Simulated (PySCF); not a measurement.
Isomers of C5H12OSSi2, mass 176.015 u with the commonest isotopes. Computed with PBE0/pcSseg-1 in PySCF (dipole) on a GFN2-xTB geometry, gas phase. One conformer each, none proved a minimum here; rigid rotors.

Question: Order these by radius of gyration √(Σ m r²/M), largest first.
A. `[CH2:1]=[C:2]1[C@@H:3]([CH2:4][SiH3:5])[CH2:6][S:7][Si@@H:8]1[OH:9]` with C2–C3–C4–Si5 -166°, S7–Si8–O9–H -45°, C1–C2–C3–C4 102°, C2–C3–C6–S7 -47°, C3–C6–S7–Si8 27°, C6–S7–Si8–O9 119°
B. `[CH3:1][CH:2]([CH3:3])[S:4][Si@H:5]([OH:6])[C:7]#[C:8][SiH3:9]` with C1–C2–S4–Si5 -154°, C2–S4–Si5–O6 173°, S4–Si5–O6–H -34°
C. `[CH2:1]=[CH:2][SiH2:3][S:4][Si:5]([CH3:6])([CH3:7])[CH:8]=[O:9]` with C1–C2–Si3–S4 26°, C2–Si3–S4–Si5 58°, Si3–S4–Si5–C6 -101°, S4–Si5–C8–O9 -12°
D. `[CH3:1][Si:2]([CH3:3])([CH3:4])[O:5][C:6]([SiH3:7])=[C:8]=[S:9]` with Si2–O5–C6–Si7 -179°

Answer: B (2.714 Å), D (2.515 Å), A (2.420 Å), C (2.244 Å).

Question: Order these by dipole moment, smallest first.
A. `[CH2:1]=[C:2]1[C@@H:3]([CH2:4][SiH3:5])[CH2:6][S:7][Si@@H:8]1[OH:9]` with C2–C3–C4–Si5 -166°, S7–Si8–O9–H -45°, C1–C2–C3–C4 102°, C2–C3–C6–S7 -47°, C3–C6–S7–Si8 27°, C6–S7–Si8–O9 119°
B. `[CH3:1][Si:2]([CH3:3])([CH3:4])[O:5][C:6]([SiH3:7])=[C:8]=[S:9]` with Si2–O5–C6–Si7 -179°
C. `[CH3:1][CH:2]([CH3:3])[S:4][Si@H:5]([OH:6])[C:7]#[C:8][SiH3:9]` with C1–C2–S4–Si5 -154°, C2–S4–Si5–O6 173°, S4–Si5–O6–H -34°
D. `[CH2:1]=[CH:2][SiH2:3][S:4][Si:5]([CH3:6])([CH3:7])[CH:8]=[O:9]` with C1–C2–Si3–S4 26°, C2–Si3–S4–Si5 58°, Si3–S4–Si5–C6 -101°, S4–Si5–C8–O9 -12°

Answer: B (1.30 D), C (2.06 D), A (2.48 D), D (3.24 D).

Question: Order these by out-of-plane moment Σ m c² = (Ia + Ib − Ic)/2, largest first.
A. `[CH2:1]=[CH:2][SiH2:3][S:4][Si:5]([CH3:6])([CH3:7])[CH:8]=[O:9]` with C1–C2–Si3–S4 26°, C2–Si3–S4–Si5 58°, Si3–S4–Si5–C6 -101°, S4–Si5–C8–O9 -12°
B. `[CH3:1][Si:2]([CH3:3])([CH3:4])[O:5][C:6]([SiH3:7])=[C:8]=[S:9]` with Si2–O5–C6–Si7 -179°
C. `[CH3:1][CH:2]([CH3:3])[S:4][Si@H:5]([OH:6])[C:7]#[C:8][SiH3:9]` with C1–C2–S4–Si5 -154°, C2–S4–Si5–O6 173°, S4–Si5–O6–H -34°
D. `[CH2:1]=[C:2]1[C@@H:3]([CH2:4][SiH3:5])[CH2:6][S:7][Si@@H:8]1[OH:9]` with C2–C3–C4–Si5 -166°, S7–Si8–O9–H -45°, C1–C2–C3–C4 102°, C2–C3–C6–S7 -47°, C3–C6–S7–Si8 27°, C6–S7–Si8–O9 119°

Answer: A (165.94 u·Å²), B (85.12 u·Å²), C (76.33 u·Å²), D (65.19 u·Å²).

```tsv
SMILES	point group	Ia (u·Å²)	Ib (u·Å²)	Ic (u·Å²)	κ	μa (D)	μb (D)	μc (D)
CC(C)S[Si@H](O)C#C[SiH3]	C1	492.97	879.70	1220.01	-0.48	1.10	1.72	0.26
C=C[SiH2]S[Si](C)(C)C=O	C1	369.85	682.49	720.47	-0.88	2.31	2.27	0.08
C=C1[C@@H](C[SiH3])CS[Si@@H]1O	C1	297.49	798.79	965.89	-0.81	0.40	1.83	1.62
C[Si](C)(C)OC([SiH3])=C=S	near Cs	440.20	758.15	1028.11	-0.47	1.22	0.44	0.03
```

Cost: 4 timed runs behind this (PBE0/pcSseg-1 NMR shielding; inputs of 21 atoms) needed 32 s to 3.4 min of wall time each, on one thread of various AMD EPYC, Arm Neoverse and Intel Xeon processors. The hosts were shared with other jobs.
